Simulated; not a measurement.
Spin states of AgF, started from a rough parent molecule geometry. Each multiplicity (1, 3) was relaxed separately, from its own PBE0/def2-TZVP with def2 ECPs geometry; that of the singlet:

```xyz
2

Ag    -0.5352    -0.4551    -0.7019
F      0.5352     0.4551     0.7019
```

Charge 0. Energies are electronic, without zero-point terms. Runs at multiplicity 5 are not shown (unconverged, doubtful or too high), so this orders the listed states alone. The multiplicity alone is fixed; the spatial state is the one that the search reached.

**Question.** Give the order of the spin states from frozen-core CCSD(T)/def2-TZVP with def2 ECPs (unrestricted).

**Answer.** Singlet < triplet. The singlet lies lowest; the triplet follows 66.4 kcal/mol above it.

```csv
state,ΔE (kcal/mol),<S²> of the reference,point group,bonding,Hessian
singlet,0.0,0.00,C∞v,same bonds,minimum
triplet,66.4,2.01,C∞v,same bonds,minimum
```

- singlet: Distances (Å): Ag1–F2 1.987.
- triplet: Bonds (Å): Ag1–F2 1.929.

Frozen orbitals beyond the core potentials: 1. Spin–orbit coupling is left out, which matters for heavy atoms.
